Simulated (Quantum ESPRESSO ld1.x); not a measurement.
The numbers below are computed, except where a source is named.
U I, configuration [Rn] 5f3 6d1 7s2. Code: ld1.x of Quantum ESPRESSO 7.5. Model: scalar-relativistic Kohn-Sham, LDA (Slater exchange, Perdew-Wang correlation), spin-polarised, spherical densities, point nucleus; open shells are filled with parallel spins first.

Unscreened Slater integrals over Kohn-Sham orbitals (cm^-1). They are taken over the spin-up orbitals.

\begin{tabular}{lr}
integral & value \\ \hline
F0(6d,6d) & 62768 \\
F2(6d,6d) & 31974 \\
F4(6d,6d) & 20843 \\
F0(6d,5f) & 78705 \\
F2(6d,5f) & 25996 \\
F4(6d,5f) & 14056 \\
G1(6d,5f) & 17865 \\
G3(6d,5f) & 12487 \\
G5(6d,5f) & 9164.6 \\
F0(6d,7s) & 54443 \\
G2(6d,7s) & 21846 \\
F0(6d,6p) & 76580 \\
F2(6d,6p) & 33363 \\
G1(6d,6p) & 34301 \\
G3(6d,6p) & 21349 \\
F0(5f,5f) & 136190 \\
F2(5f,5f) & 66016 \\
F4(5f,5f) & 42482 \\
F6(5f,5f) & 30958 \\
F0(5f,7s) & 62580 \\
G3(5f,7s) & 4695.1 \\
F0(5f,6p) & 117890 \\
F2(5f,6p) & 54593 \\
G2(5f,6p) & 40036 \\
G4(5f,6p) & 28825 \\
F0(7s,7s) & 49817 \\
F0(7s,6p) & 61375 \\
G1(7s,6p) & 5881.0 \\
F0(6p,6p) & 108790 \\
F2(6p,6p) & 59298 \\
\end{tabular}

Derived for the open shells (J is the average intra-shell exchange parameter used in DFT+U). 5f: F4/F2 = 0.644, F6/F2 = 0.469, J = (286 F2 + 195 F4 + 250 F6)/6435 = 5424 cm^-1. 6d: Racah B = F2/49 - 5 F4/441 = 416.2 cm^-1, C = 35 F4/441 = 1654 cm^-1, C/B = 3.97, F4/F2 = 0.652, J = (F2 + F4)/14 = 3773 cm^-1.

Run time: the run behind this took 1.3 s on one thread (processor not recorded).
